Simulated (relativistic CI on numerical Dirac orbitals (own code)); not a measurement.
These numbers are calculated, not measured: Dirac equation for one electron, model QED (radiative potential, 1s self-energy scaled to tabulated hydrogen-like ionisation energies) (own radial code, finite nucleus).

CI space: 1s, 2s, 2p, 3s, 3p, 3d, 4s, 4p, 4d, 4f, 5s, 5p, 5d, 5f, 5g, 6s, 6p, 6d. Levels of other configurations are missing.

Outline of the computed level scheme of Bk XCVII. Lowest level of each configuration: 1s 2S_1/2 at 0 eV; 2p 2P°_1/2 at 110423 eV; 2s 2S_1/2 at 110528 eV; 3p 2P°_1/2 at 132776 eV; 3s 2S_1/2 at 132807 eV; 3d 2D_3/2 at 134537 eV; 4p 2P°_1/2 at 140330 eV; 4s 2S_1/2 at 140342 eV; 4d 2D_3/2 at 141062 eV.

Some strong electric-dipole decays among the lowest 14 levels: 2p 2P°_1/2 → 1s 2S_1/2 (5.8e+16 s⁻¹); 2p 2P°_3/2 → 1s 2S_1/2 (4.7e+16 s⁻¹); 3p 2P°_3/2 → 1s 2S_1/2 (1.4e+16 s⁻¹); 3p 2P°_1/2 → 1s 2S_1/2 (1.3e+16 s⁻¹); 3d 2D_3/2 → 2p 2P°_1/2 (5.8e+15 s⁻¹); 4p 2P°_3/2 → 1s 2S_1/2 (5.7e+15 s⁻¹); 3d 2D_5/2 → 2p 2P°_3/2 (5.6e+15 s⁻¹); 4p 2P°_1/2 → 1s 2S_1/2 (4.7e+15 s⁻¹).

Cost: a run of the calculation behind this took 1.4 s (wall time) on one thread (processor not recorded).
